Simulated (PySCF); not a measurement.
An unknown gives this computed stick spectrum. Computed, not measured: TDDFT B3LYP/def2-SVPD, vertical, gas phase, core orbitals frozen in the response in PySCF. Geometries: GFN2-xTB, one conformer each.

```csv
state,λ (nm),f
S1,215.2,0.0000
S2,203.9,0.0092
S3,196.8,0.0001
S4,180.2,0.0018
S5,178.9,0.0012
S6,177.4,0.022
S7,173.4,0.018
S8,171.1,0.024
```

Triplets computed (Tamm–Dancoff): 5.00, 5.33, 5.43 eV.

Question: Which candidate is it? All have the formula C3H8O2Si2.
A. `CC#C[SiH2]O[SiH2]O`
B. `O=C/C=C\O[SiH2][SiH3]`
C. `[SiH3]C[SiH]1OC=CO1`

Answer: A. Its S1, at 5.76 eV, is the highest among the candidates; the nearest of the others has S1 at 5.21 eV. S1 is HOMO→LUMO (92%). Löwdin shares by element: HOMO carbon 81%, silicon 7% or more; LUMO carbon 34% or more, silicon 25% or more, oxygen 7% or more (atoms not listed hold the other 34%). At the same level the other candidates give, for their lowest levels:
- `O=C/C=C\O[SiH2][SiH3]`: 329 nm (f 0.004); 275 nm (f 0.069); 245 nm (f 0.031); 215 nm (f 0.012); 213 nm (f 0.050); T1 3.07 eV; HOMO -7.24, LUMO -2.30 eV
- `[SiH3]C[SiH]1OC=CO1`: 238 nm (f 0.000); 234 nm (f 0.007); 225 nm (f 0.037); 206 nm (f 0.004); 199 nm (f 0.005); T1 4.07 eV; HOMO -5.94, LUMO 0.11 eV

Shape of the structure used: `[CH3:1][C:2]#[C:3][SiH2:4][O:5][SiH2:6][OH:7]`: C3–Si4–O5–Si6 53°, Si4–O5–Si6–O7 179°, H–O7–Si6–O5 42°.

Time and hardware: 3 timed runs behind this (TDDFT B3LYP/def2-SVPD; inputs of 15 atoms) took 34 to 86 s of wall time each, on one thread of Arm Neoverse N1 or Arm Neoverse V1. The hosts were shared, so the times are rough.
